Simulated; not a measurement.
Input:

Input:
```yaml
crystal:
  periodic: [false, false, false]
  atoms:
    - {symbol: C, position_ang: [-1.04781679, 0.10932284, -0.37262433]}
    - {symbol: Si, position_ang: [0.55917462, -0.05617424, 0.25288161]}
    - {symbol: H, position_ang: [-1.75364330, -0.72226473, -0.31024367]}
    - {symbol: H, position_ang: [-1.53931018, 1.08500344, -0.38271922]}
    - {symbol: H, position_ang: [1.75140953, -0.23223646, -0.61163372]}
basis:
  gaussian:
    orbitals: def2-TZVPD
hamiltonian:
  xc: {name: r2SCAN0}
total_charge: 1
output: {forces: true}
```

### Question
What final total energy does it print?

### Answer
-328.93808 Eh (r2SCAN0/def2-TZVPD). The basis has 107 functions.
